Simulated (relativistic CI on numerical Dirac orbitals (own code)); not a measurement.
# Forbidden transitions in Cm⁷⁹⁺

These numbers are calculated, not measured: Dirac-Coulomb-Breit CI, orbitals from a KLI potential per configuration, QED by a radiative potential, unscaled Slater integrals (own radial code, finite nucleus).

Configuration list (outside the closed core [Ne]): 3s²3p⁵, 3s²3p⁴3d, 3s3p⁶, 3s3p⁵3d, 3s3p⁴3d², 3p⁶3d, 3s²3p³3d4p, 3s²3p⁴4s, 3s3p⁴3d4s, 3s²3p⁴4p, 3p⁶4s, 3s²3p⁴4d, 3s²3p³3d4s, 3s²3p²3d²4s, 3s3p³3d²4s, 3s²3p²3d4s², 3s²3p²3d4s4p, 3s²3p²3d4s4d. Double excitations out of closed p, d and f shells are left out; levels of such configurations are missing from the list, as are those of other unlisted configurations, and high levels can miss mixing partners.

```csv
λ vac (Å),Lower,Upper,Type,A (s⁻¹),E lower (Ry),E upper (Ry)
6.3108,3s²3p⁴3d ²D3/2 [2],3s3p⁴3d² ⁴D1/2 [52],E2,6.46e+09,24.029,168.428
6.4014,3s²3p⁴3d ²D3/2 [2],3s3p⁴3d² ⁴P5/2 [49],E2,1.78e+09,24.029,166.383
6.4338,3s²3p⁴3d ⁴D5/2 [3],3s3p⁴3d² ⁴P5/2 [49],E2,1.27e+09,24.746,166.383
6.5137,3s²3p⁴3d ⁴D5/2 [3],3s3p⁴3d² ⁴F9/2 [46],E2,2.31e+09,24.746,164.646
6.5182,3s²3p⁴3d ²D3/2 [2],3s3p⁴3d² ⁴F7/2 [45],E2,2.34e+09,24.029,163.832
6.5209,3s²3p⁴3d ²F7/2 [5],3s3p⁴3d² ⁴F9/2 [46],E2,4.28e+09,24.899,164.646
6.5399,3s²3p⁴3d ²D3/2 [2],3s3p⁴3d² ⁶D3/2 [42],E2,1.36e+09,24.029,163.368
6.5518,3s²3p⁴3d ⁴D5/2 [3],3s3p⁴3d² ⁴F7/2 [45],E2,1.38e+09,24.746,163.832
6.5577,3s²3p⁴3d ⁴D5/2 [3],3s3p⁴3d² ⁶F5/2 [43],E2,1.13e+09,24.746,163.707
6.5619,3s²3p⁴3d ⁴P1/2 [4],3s3p⁴3d² ⁶F5/2 [43],E2,1.44e+09,24.834,163.707
9.5543,3s²3p⁴3d ²F7/2 [7],3s²3p⁴3d ²F7/2 [27],M1,1.71e+09,43.514,138.891
9.5719,3s²3p⁴3d ⁴F9/2 [8],3s²3p⁴3d ²F7/2 [27],M1,6.05e+09,43.688,138.891
9.7030,3s²3p⁴3d ²F7/2 [7],3s²3p⁴3d ²F5/2 [25],M1,1.12e+10,43.514,137.430
9.7121,3s²3p⁴3d ²F7/2 [7],3s²3p⁴3d ²G9/2 [24],M1,1.63e+09,43.514,137.342
9.7302,3s²3p⁴3d ⁴F9/2 [8],3s²3p⁴3d ²G9/2 [24],M1,7.15e+09,43.688,137.342
9.7576,3s²3p⁵ ²P°3/2 [1],3s²3p⁵ ²P°1/2 [13],M1,1.76e+10,0.000,93.391
9.7741,3s²3p⁴3d ⁴D5/2 [3],3s²3p⁴3d ²G7/2 [18],M1,1.23e+09,24.746,117.979
9.7902,3s²3p⁴3d ²F7/2 [5],3s²3p⁴3d ²G7/2 [18],M1,7.44e+09,24.899,117.979
9.8461,3s²3p⁴3d ²F7/2 [7],3s²3p⁴3d ⁴D7/2 [22],M1,5.34e+09,43.514,136.065
9.8511,3s²3p⁴3d ⁴D5/2 [3],3s²3p⁴3d ⁴F3/2 [16],M1,1.21e+10,24.746,117.250
9.8647,3s²3p⁴3d ⁴F9/2 [8],3s²3p⁴3d ⁴D7/2 [22],M1,7.04e+09,43.688,136.065
9.8687,3s²3p⁴3d ²P1/2 [9],3s²3p⁴3d ²P3/2 [23],M1,7.72e+09,44.682,137.021
9.8937,3s²3p⁴3d ²D5/2 [10],3s²3p⁴3d ²F7/2 [27],M1,1.99e+09,46.785,138.891
9.9817,3s²3p⁴3d ²D5/2 [10],3s²3p⁴3d ²D5/2 [26],M1,4.85e+09,46.785,138.079
10.053,3s²3p⁴3d ²D5/2 [10],3s²3p⁴3d ²F5/2 [25],M1,6.15e+09,46.785,137.430
10.067,3s²3p⁴3d ²P3/2 [11],3s²3p⁴3d ²D5/2 [26],M1,5.16e+09,47.563,138.079
10.115,3s²3p⁴3d ²D3/2 [6],3s²3p⁴3d ⁴F3/2 [16],M1,4.93e+09,27.156,117.250
10.187,3s²3p⁴3d ²P3/2 [11],3s²3p⁴3d ²P3/2 [23],M1,3.81e+09,47.563,137.021
10.207,3s²3p⁴3d ²D5/2 [10],3s²3p⁴3d ⁴D7/2 [22],M1,1.17e+09,46.785,136.065
10.351,3s²3p⁴3d ²D5/2 [12],3s²3p⁴3d ⁴D7/2 [22],M1,5.20e+09,48.031,136.065
```

Terms are leading LS components. Brackets give the number of a level in order of energy, since labels repeat. The list gives strong lines, with weight on those to low levels, among the lowest 200 of 2246 levels, so that lines to higher ones, which can be the strongest, are missing. Levels whose partners in the same complex of configurations lie outside the list can be far off, and so can their lines. Rates are taken at the computed energies, electric ones in the length gauge.

At this charge energies of transitions that change n are usually good to better than 1 %, and those within a shell (Δn = 0) to a few per cent.

LS names give the leading component of a level, which can be under half, so a name can repeat, a term be missing and a line seem to break the LS rules.

Timing: the calculation behind this took 1.8 s of wall time on one thread of Intel Xeon Platinum 8488C (Sapphire Rapids). The host was shared with other jobs, which can slow a run.
